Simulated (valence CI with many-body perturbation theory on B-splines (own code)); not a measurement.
Forbidden lines of Md LXX

Computed by relativistic CI+MBPT: four valence electrons over a frozen Dirac-Fock core [Ar] 3d10, a basis of 11 s, 11 p, 10 d, 8 f, 5 g, 2 h functions for each j, with the one-electron correlation potential Σ1 (screened to all orders), the two-electron term Σ2, the three-electron term Σ3, Breit, model QED; selected single and double excitations, second order for the rest, scaled by the run's own slope (own B-spline code, finite nucleus).

The last digits are not significant, and no measured levels were compared; by estimate large intervals hold to a few tenths of a per cent, small ones and those within an open d or f shell to about a per cent. Among the levels kept, up to 610 cm⁻¹ of a level comes from second order outside the variational space, and about a tenth of that is noise between levels of different J, which matters for small intervals.

Lines 1 to 16 of 16 in falling wavelength, among levels below 145.98 Ry, chosen from the decays that carry over 1 % of a level's rate. Wavelengths and rates use the calculated energies. Electric multipoles are in the length gauge, E1 and E2 with the static RPA response of the core. Weak lines are less certain than strong ones. Lines between different terms over intervals too small for the method are left out, as are lines whose strength nearly cancels. The highest levels of a list are the least certain.

Levels are named by their leading jj configuration (3d3/2^4 stands for four electrons in 3d with j = 3/2), which in mixed levels can hold well under half, so a name can repeat and another be missing. Letters in brackets count levels of one name in rising energy.

| λ vac (Å) | Upper | Lower | Type | A (s⁻¹) | Branch % |
| --- | --- | --- | --- | --- | --- |
| 25.41 | (4s 4p1/2 4p3/2 4d5/2) J=4 [a] | (4s 4p1/2^2 4d5/2) J=3 | M1 | 6.25e+08 | 1.1 |
| 24.39 | (4s^2 4p3/2 4d5/2) J=4 | (4s^2 4p1/2 4d5/2) J=3 | M1 | 6.10e+08 | 27.9 |
| 24.39 | (4s^2 4p3/2 4d5/2) J=4 | (4s^2 4p1/2 4d5/2) J=3 | E2 | 4.75e+07 | 2.2 |
| 24.30 | (4s^2 4p3/2 4d5/2) J=4 | (4s^2 4p1/2 4d5/2) J=2 | E2 | 8.57e+07 | 3.9 |
| 24.01 | (4s^2 4p1/2 4p3/2) J=1 | (4s^2 4p1/2^2) J=0 | M1 | 7.96e+08 | 100.0 |
| 23.77 | (4s^2 4p3/2^2) J=2 | (4s^2 4p1/2 4p3/2) J=2 | M1 | 6.11e+08 | 17.9 |
| 23.77 | (4s^2 4p3/2^2) J=2 | (4s^2 4p1/2 4p3/2) J=2 | E2 | 2.11e+08 | 6.2 |
| 23.71 | (4s^2 4p1/2 4p3/2) J=2 | (4s^2 4p1/2^2) J=0 | E2 | 1.20e+08 | 100.0 |
| 23.48 | (4s^2 4p3/2^2) J=2 | (4s^2 4p1/2 4p3/2) J=1 | M1 | 6.16e+08 | 18.1 |
| 23.48 | (4s^2 4p3/2^2) J=2 | (4s^2 4p1/2 4p3/2) J=1 | E2 | 9.23e+07 | 2.7 |
| 23.14 | (4s^2 4p3/2^2) J=0 | (4s^2 4p1/2 4p3/2) J=2 | E2 | 3.40e+08 | 9.6 |
| 22.87 | (4s^2 4p3/2^2) J=0 | (4s^2 4p1/2 4p3/2) J=1 | M1 | 1.31e+09 | 37.0 |
| 13.14 | (4s 4p1/2 4p3/2 4d3/2) J=4 | (4s^2 4p1/2 4p3/2) J=2 | E2 | 1.97e+09 | 1.8 |
| 13.02 | (4s 4p1/2^2 4d3/2) J=2 | (4s^2 4p1/2^2) J=0 | E2 | 2.29e+09 | 1.5 |
| 12.98 | (4p1/2^2 4d3/2^2) J=2 | (4s 4p1/2^2 4d3/2) J=2 | E2 | 4.90e+09 | 1.2 |
| 12.78 | (4p1/2^2 4d3/2^2) J=0 | (4s 4p1/2^2 4d3/2) J=2 | E2 | 7.64e+09 | 1.8 |

The calculation behind this took 69 s of wall time on one thread of AMD EPYC 9R45 (Zen 5). The host was shared with other jobs.
